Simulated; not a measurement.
The numbers below are computed, except where a source is named.
Ionisation of the mendelevium ion Md3+, [Rn] 5f12, to Md4+, [Rn] 5f11, under several functionals. Scalar-relativistic Kohn-Sham, spin-unpolarised, spherical densities, point nucleus; a radial shooting solver on a logarithmic mesh with Libxc functionals.

functional                               E(Md3+) (hartree)  Exc (hartree)  IE (eV)  -e(HOMO) (eV)  <r> HOMO (bohr)  IE error (eV)
revPBE                                         -35652.9712      -561.2304   44.149         35.713            1.032         +4.149
exchange-only PBE                              -35645.8670      -554.0401   42.766         34.385            1.036         +2.766
BLYP                                           -35653.6961      -561.8790   43.976         35.565            1.034         +3.976
exchange-only LDA                              -35624.2093      -532.6088   42.674         34.295            1.036         +2.674
exchange-only B88                              -35648.1857      -556.3368   42.766         34.379            1.035         +2.766
XLYP                                           -35655.2812      -563.4456   44.004         35.595            1.034         +4.004
LDA (Slater exchange, VWN5 correlation)        -35635.0755      -543.5625   44.482         36.054            1.033         +4.482
PW91                                           -35654.8509      -563.0732   44.288         35.856            1.033         +4.288

NIST Atomic Spectra Database: 40.0 eV (semi-empirical). Closest: exchange-only LDA. The Delta-SCF values span 1.81 eV, the total energies 31.07 hartree. The highest occupied level is 5f. Spin polarisation and multiplet splitting are left out, so open shells lie too high by an amount that depends on their filling. Spin-orbit splitting is averaged out at the scalar-relativistic level.

Beside tabulated values, note that spin-unpolarised runs miss the spin-polarisation part of the exchange energy of open shells, and scalar-relativistic runs lack spin-orbit coupling.

Timing: 16 timed runs behind this took 0.18 to 0.2 s of wall time each (median 0.19 s), on one thread (processor not recorded).
